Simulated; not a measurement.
`C/C=C\[SiH2]Cl` + `C=N` → `C=N[SiH2]Cl` + propene at 500 K and 1 bar (ligand exchange at the Si–C bond).

Calculated with an electronic-structure code (gas phase, PBE0-D4/def2-TZVP geometries, no zero-point term in ΔE). CCSD(T)/CBS is the MP2 limit (def2-TZVPP, def2-QZVPP) plus CCSD(T) − MP2 in def2-TZVPP, frozen cores. This one scheme is used for every species. One conformer a species, not always the lowest.

```tsv
species	CCSD(T)/CBS energy (Eh)	H − E (kJ/mol)	S (J/(mol·K))
`C/C=C\[SiH2]Cl`	-867.26174	282.9	422.5
`C=N`	-94.52360	124.2	249.5
`C=N[SiH2]Cl`	-844.05696	167.3	362.6
`C=CC`	-117.74610	238.4	304.6
```

H − E and S are ideal-gas, rigid-rotor, harmonic terms from PBE0-D4/def2-TZVP, for one conformer and one mirror image of each species. 1 Eh = 2625.50 kJ/mol, R = 8.31446 J/(mol·K).

Task: By hand: ΔE, ΔH, ΔS and ΔG.

Result: ΔE = (-844.05696) + (-117.74610) − (-867.26174) − (-94.52360) = -0.01772 Eh = -46.5 kJ/mol. Δ(H − E) = 167.3 + 238.4 − 282.9 − 124.2 = -1.4, so ΔH = -47.9 kJ/mol. ΔS = 362.6 + 304.6 − 422.5 − 249.5 = -4.8 J/(mol·K). ΔG = -47.9 − 500 × (-4.8)/1000 = -45.5 kJ/mol.

Task: By hand: the equilibrium constant, and the temperature at which ΔG would vanish if ΔH and ΔS stayed fixed.

Result: log₁₀ K = −ΔG/(RT ln 10) = 4.8. ΔG = 0 at ΔH/ΔS = 9979 K, far beyond where these terms or the molecules hold.

The number of gas molecules stays the same, so ΔS is small and ΔH decides. A doubt of 5 kJ/mol in ΔE shifts log₁₀ K by 0.5 here. Other conformers and mirror images would add mixing entropy, several J/(mol·K) or more a flexible species. Modes under 60 cm⁻¹, often nearly free rotors, make the harmonic entropy too high. These are equilibria of isolated gas molecules and say nothing of rates. Largest T1 diagnostic: 0.012 (customary marks: 0.02 for closed shells, 0.045 for open ones).

Wall-clock times of runs on species here (5 to 12 atoms): PBE0-D4/def2-TZVPP single point (4 runs), 0.8 to 3.5 s each on 2 to 4 threads; CCSD(T)/def2-QZVPP single point, 21 s on 2 threads; PBE0-D4/def2-TZVP relaxation (4 runs), 8.5 to 55 s each on 2 to 4 threads; PBE0-D4/def2-TZVP vibrational analysis (4 runs), 11 s to 3 min each on 2 to 4 threads. They ran on Arm Neoverse V1 or Arm Neoverse V2 (where recorded). Some hosts were shared, and the program was a development build.
